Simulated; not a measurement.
Reactions of `F[Si](F)(O[SiH3])O[SiH3]`.

Isolated molecules relaxed with PBE0-D4/def2-TZVP; ΔE leaves out vibrations. CBS: MP2 limit from def2 TZ/QZ plus the TZ coupled-cluster correction, frozen cores. This one scheme is used for every species, atoms too. DFT in def2-TZVPP. No spin–orbit coupling; open shells (•) take unrestricted orbitals. Spin–orbit coupling would lower the free atoms: a little for F, O, Si. Bonds to Ga are less sure, by a few kJ/mol each and by 10 to 20 or more in all where they break to atoms, as the def2 sets lack core-valence functions. Scalar relativity is left out up to krypton. One conformer a species, not always the lowest.

```
                                                                                       reaction  ωB97M-V (kJ/mol)  ωB97X-V (kJ/mol)  PBE0-D4 (kJ/mol)  CCSD/CBS(def2) (kJ/mol)  CCSD(T)/CBS(def2) (kJ/mol)
                           `F[Si](F)(O[SiH3])O[SiH3]` + HCl → `F[Si](F)(Cl)O[SiH3]` + `O[SiH3]`                35                36                32                       42                          40
  `F[Si](F)(O[SiH3])O[SiH3]` + `C[NH][AlH][Cl]` → `F[Si](F)(Cl)O[SiH3]` + `C[NH][AlH][O][SiH3]`                43                44                44                       48                          46
                                        `F[Si](F)(O[SiH3])O[SiH3]` → 2 F• + 6 H• + 2 O• + 3 Si•              5045              5060              4937                     5017                        5075
  `F[Si](F)(O[SiH3])O[SiH3]` + `C=C[Si](N)(O)O` → `O[Si](F)(O[SiH3])O[SiH3]` + `C=C[Si](N)(O)F`               -10               -10                -9                       -8                          -8
                           `F[Si](F)(O[SiH3])O[SiH3]` + HCl → `F[Si](Cl)(O[SiH3])O[SiH3]` + H–F                51                52                45                       54                          51
                                         `F[Si](F)(O[SiH3])O[SiH3]` → F₂ + `[SiH3]O[Si]O[SiH3]`               988               997               990                     1031                        1016
          `F[Si](F)(O[SiH3])O[SiH3]` + `[Cl][GaH2]` → `F[Si](Cl)(O[SiH3])O[SiH3]` + `[F][GaH2]`                80                78                80                       89                          86
`F[Si](F)(O[SiH3])O[SiH3]` + `C#C[Si](F)(F)Cl` → `F[Si](Cl)(O[SiH3])O[SiH3]` + `C#C[Si](F)(F)F`                -3                -3                -2                       -2                          -3
                            `F[Si](F)(O[SiH3])O[SiH3]` + H₂O → `O[Si](F)(O[SiH3])O[SiH3]` + H–F                38                38                36                       40                          39
  `F[Si](F)(O[SiH3])O[SiH3]` + `O[Si](F)(Cl)Cl` → `O[Si](F)(O[SiH3])O[SiH3]` + `F[Si](F)(Cl)Cl`                 5                 5                 6                        6                           6
```

Largest T1 diagnostic: 0.014, for `[F][GaH2]`.

Wall times of runs on species here (2 to 14 atoms): PBE0-D4/def2-TZVPP single point (20 runs), 0.15 to 11 s each on 2 to 4 threads, plus one NVIDIA H100 GPU for 4 of the runs; B97M-V/def2-TZVPP single point (15 runs), 0.45 to 22 s each on 2 to 4 threads; wB97X-V/def2-TZVPP single point (20 runs), 0.4 to 18 s each on 2 to 4 threads, plus one NVIDIA H100 GPU for 4 of the runs; PBE0-D4/def2-TZVP relaxation (20 runs), 0.65 s to 6.1 min each on 2 to 4 threads, plus one NVIDIA H100 GPU for 5 of the runs; PBE0-D4/def2-TZVP vibrational analysis (15 runs), 0.8 s to 4.2 min each on 2 to 4 threads, plus one NVIDIA H100 GPU for one of the runs; CCSD(T)/def2-TZVPP single point (20 runs), 0.25 s to 6.5 min each on 2 to 4 threads, plus one NVIDIA H100 GPU for 5 of the runs. They ran on various AMD EPYC, Arm Neoverse and Intel Xeon processors (where recorded). Some hosts and some GPUs were shared with other jobs. The program was a development build.
